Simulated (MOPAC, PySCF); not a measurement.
CH$_{4}$N$_{2}$, SMILES `N[C]N`, neutral singlet in the gas phase.

Z-matrix (Å, degrees):
```
C
N 1 1.3320
H 2 1.0095 1 119.39
H 2 1.0264 3 115.73 1 -180.00
N 1 1.3320 2 113.14 3 179.99
H 5 1.0095 1 119.39 2 180.00
H 5 1.0264 6 115.73 1 -179.99
```
Charge 0, multiplicity 1.

All levels are single points at this geometry (PBE0-D4/def2-SVP); Pople sets use spherical d functions. Orbital energies aren't observables, and empty levels follow the basis.

```json
[
 {"level": "B3LYP-D3(BJ)/def2-TZVP in PySCF", "HOMO (eV)": "-5.65", "LUMO (eV)": "0.57", "gap (eV)": "6.21", "dipole (D)": "2.82", "vertical IE, Delta-SCF (eV)": "–"},
 {"level": "PBE-D3(BJ)/def2-TZVP in PySCF", "HOMO (eV)": "-4.49", "LUMO (eV)": "0.11", "gap (eV)": "4.60", "dipole (D)": "2.74", "vertical IE, Delta-SCF (eV)": "–"},
 {"level": "PBE0-D4/def2-TZVP in PySCF", "HOMO (eV)": "-5.82", "LUMO (eV)": "0.94", "gap (eV)": "6.76", "dipole (D)": "2.89", "vertical IE, Delta-SCF (eV)": "–"},
 {"level": "B3LYP/3-21G in PySCF", "HOMO (eV)": "-4.57", "LUMO (eV)": "2.22", "gap (eV)": "6.79", "dipole (D)": "2.73", "vertical IE, Delta-SCF (eV)": "–"},
 {"level": "B3LYP/6-31G* in PySCF", "HOMO (eV)": "-4.99", "LUMO (eV)": "1.83", "gap (eV)": "6.83", "dipole (D)": "2.57", "vertical IE, Delta-SCF (eV)": "8.02"},
 {"level": "BP86/6-31G* in PySCF", "HOMO (eV)": "-3.92", "LUMO (eV)": "0.79", "gap (eV)": "4.70", "dipole (D)": "2.51", "vertical IE, Delta-SCF (eV)": "–"},
 {"level": "M06-2X/6-31G* in PySCF", "HOMO (eV)": "-6.55", "LUMO (eV)": "3.15", "gap (eV)": "9.70", "dipole (D)": "2.67", "vertical IE, Delta-SCF (eV)": "–"},
 {"level": "PBE/6-31G* in PySCF", "HOMO (eV)": "-3.79", "LUMO (eV)": "0.88", "gap (eV)": "4.67", "dipole (D)": "2.51", "vertical IE, Delta-SCF (eV)": "7.84"},
 {"level": "SVWN5/6-31G* in PySCF", "HOMO (eV)": "-3.79", "LUMO (eV)": "0.69", "gap (eV)": "4.48", "dipole (D)": "2.54", "vertical IE, Delta-SCF (eV)": "7.99"},
 {"level": "HF/3-21G in PySCF", "HOMO (eV)": "-8.67", "LUMO (eV)": "6.94", "gap (eV)": "15.61", "dipole (D)": "2.86", "vertical IE, Delta-SCF (eV)": "–"},
 {"level": "AM1 in MOPAC", "HOMO (eV)": "-9.25", "LUMO (eV)": "2.56", "gap (eV)": "11.81", "dipole (D)": "2.61", "vertical IE, Delta-SCF (eV)": "–"},
 {"level": "PM6 in MOPAC", "HOMO (eV)": "-9.10", "LUMO (eV)": "2.67", "gap (eV)": "11.78", "dipole (D)": "2.92", "vertical IE, Delta-SCF (eV)": "–"},
 {"level": "PM7 in MOPAC", "HOMO (eV)": "-9.33", "LUMO (eV)": "2.80", "gap (eV)": "12.13", "dipole (D)": "2.81", "vertical IE, Delta-SCF (eV)": "–"}
]
```
